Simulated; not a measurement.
All-electron atom: neutral oxygen in [He] 2s1 2p4 3p1 (not the ground configuration).

Method: Dirac Kohn-Sham, PBE, spin-unpolarised, spherical densities, point nucleus; open shells fill j = l - 1/2 first; computed with a radial shooting solver on a logarithmic mesh with Libxc functionals.

Energy parts (hartree):
| part | energy |
|---|---|
| total | -73.94507 |
| kinetic | 73.86974 |
| electron-nucleus | -173.07264 |
| Hartree | 33.10926 |
| exchange-correlation | -7.85144 |

Orbitals (lengths in bohr, moments of r in powers of bohr; <r^-3> diverges for s and p1/2; r(90%) holds 90 % of the orbital's charge):
orbital,occ.,eigenvalue (hartree),<r^-3>,r(90%)
1s1/2,2,-19.42439,-,0.357
2s1/2,1,-1.27890,-,1.73
2p1/2,2,-0.72019,-,1.90
2p3/2,2,-0.71859,6.022,1.90
3s1/2,0,-0.10843,-,7.33
3p1/2,1,-0.05225,-,9.75
3p3/2,0,-0.05220,0.1873,9.76

The highest occupied level is 3p1/2 at -1.422 eV. The configuration is held as typed, so some empty levels lie below it. Summed over all electrons, <r^2> = 55.36 bohr^2, which gives a Langevin (diamagnetic) susceptibility term of -43.8 x 10^-6 cm^3/mol. The density falls to 0.001 e/bohr^3 at r = 3.34 bohr.

Cost: the run behind this took 0.05 s of wall time on one thread (processor not recorded).
